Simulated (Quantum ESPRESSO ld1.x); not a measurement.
The thorium ion Th0.5+, 89.5 electrons, occupied as [Rn] 6d2 7s1.5 (fractional occupations, a model configuration). Method: Dirac Kohn-Sham, PBE, spin-unpolarised, spherical densities, point nucleus; open shells are shared between the two j in proportion to 2j + 1; computed with ld1.x of Quantum ESPRESSO 7.5.

Radial electron density D(r) = 4 pi r^2 rho(r):

```
   r/bohr * D(r) (the largest magnitude, 173, reaches the edge; | marks zero)
  0.00274 |                     *
 0.003215 |                         *
 0.003743 |                            *
 0.004393 |                                *
 0.005155 |                                    *
 0.006049 |                                       *
 0.007099 |                                         *
 0.008331 |                                           *
 0.009776 |                                           *
  0.01147 |                                          *
  0.01336 |                                        *
  0.01567 |                                       *
  0.01839 |                                      *
  0.02158 |                                      *
  0.02533 |                                         *
  0.02972 |                                              *
  0.03488 |                                                   *
  0.04093 |                                                      *
  0.04765 |                                                      *
  0.05592 |                                                  *
  0.06562 |                                             *
  0.07701 |                                           *
  0.09037 |                                              *
   0.1061 |                                                  *
   0.1245 |                                                    *
    0.146 |                                                *
     0.17 |                                       *
   0.1995 |                                *
   0.2341 |                                *
   0.2748 |                                    *
   0.3224 |                                    *
   0.3784 |                              *
   0.4441 |                     *
   0.5211 |              *
   0.6066 |           *
   0.7119 |          *
   0.8354 |        *
   0.9804 |      *
     1.15 |    *
     1.35 |  *
    1.584 |  *
    1.859 | *
    2.164 |*
     2.54 |*
    2.981 |*
    3.498 *
    4.105 *
    4.817 *
    5.653 *
    6.634 *
    7.723 *
    9.063 *
    10.64 *
```

D(r) has 4 maxima, at r = 0.00917, 0.0436, 0.121, 0.302 bohr, and minima at 0.0187, 0.0770, 0.216 bohr, inside which lie 2.07, 10.97, 30.16 electrons.

Run time: the calculation behind this took 1 s on one thread of Intel Xeon at 2.6 GHz. The host was shared with other jobs.
